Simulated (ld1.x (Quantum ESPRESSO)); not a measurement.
**niobium: ultrasoft pseudisation with PBE, scalar-relativistic reference atom.**

```
Element                 : Nb (Z = 41)
Generator               : ld1.x (Quantum ESPRESSO) 7.5
Type                    : ultrasoft
Functional              : PBE
Relativity              : scalar-relativistic
Frozen core             : [Ar] 3d10 4s2
Valence charge          : 11
Reference configuration : 4p6 4d3.5 5s0 5p0 (charge +1.5)
Partial waves           : 5s (bound, empty): rcut 1.65, rcutus 2.20 bohr; 5s channel at 1.1 Ry: rcut 1.65, rcutus 2.20 bohr; 4p (bound): rcut 1.75, rcutus 2.15 bohr; 5p (bound, empty): rcut 1.75, rcutus 2.15 bohr; 4d (bound): rcut 1.55, rcutus 1.80 bohr; 4d channel at -0.6 Ry: rcut 1.55, rcutus 1.80 bohr; 4f channel at 0.1 Ry: rcut 1.50, rcutus 1.60 bohr
Local potential         : all-electron potential smoothed inside 1.90 bohr (lloc = -2)
Core correction         : none
Augmentation charge     : PSQ, inside the norm-conserving radii
```

All-electron outer shells of the reference configuration (PBE, scalar-relativistic, ld1.x):

```csv
shell,level (eV),outermost node (bohr),outermost maximum (bohr)
4s,-70.06,0.53,1.04
4p,-46.15,0.54,1.12
4d,-13.96,0.55,1.47
5s,-13.01,1.39,2.82
5p,-8.82,1.59,3.44
```

Q: Is the overlap operator S = 1 + Σ q|β⟩⟨β| positive definite (Bessel basis up to 400 Ry)?

A: No: its lowest eigenvalue is -0.316, in the s channel, so the generalised eigenproblem breaks down once the basis is large enough.

Its largest configuration-test error is +1.3 meV (4p6 4d3 5s0 5p0). Test run stopped at test 5 of 7 (negative rho), 2 before it not solved. Not counted: 4p6 4d4 5s1 5p0 (solver errors, printed error -2.7 eV); 4p6 4d3 5s2 5p0 (solver errors, printed error -11.8 eV).

The ghost test of this file was not conclusive. Its overlap operator is not positive definite in a basis up to 400 Ry (lowest eigenvalue s -0.32), so the file is unfit for use: the generalised eigenproblem breaks down once the basis is large enough, and its test numbers describe a broken file.

Cost: the run behind this took 2 s (wall time) on one thread (processor not recorded).
